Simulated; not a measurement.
Correlation energies of `FC1=CO[SiH]1Cl` by basis set

```csv
atom,x (Å),y (Å),z (Å)
F1,1.6979,-1.2574,0.9286
C2,0.7388,-0.4707,0.4697
C3,0.4107,0.7750,0.8328
O4,-0.6620,1.1879,0.0372
Si5,-0.5525,-0.2672,-0.8237
Cl6,-2.2527,-1.3707,-0.7694
H7,0.7991,1.4774,1.5614
H8,-0.1793,-0.0744,-2.2365
```

The species carries charge 0 and has multiplicity 1. The structure was optimised at the PBE0-D4/def2-TZVP level. Frozen core, restricted reference. CBS rows extrapolate triple and quadruple zeta; past MP2 they add the triple-zeta difference.

```tsv
basis	HF (Eh)	MP2 corr.	CCSD corr.	(T)	CCSD(T) total
def2-SVP	-999.20821	-0.83547	-0.87187	-0.02607	-1000.10615
def2-TZVPP	-999.78684	-1.08223	-1.11273	-0.04798	-1000.94755
def2-QZVPP	-999.81993	-1.17407	–	–	–
CBS(def2)	-999.82449	-1.24209	-1.27259	as TZ	-1001.14506
```

Wall times of runs on this molecule (8 atoms): PBE0-D4/def2-SVP single point, 0.95 s; PBE0-D4/def2-TZVP vibrational analysis, 1.8 min. They ran on 4 threads of AMD EPYC 7B13. The hosts were shared, and the program was a development build.
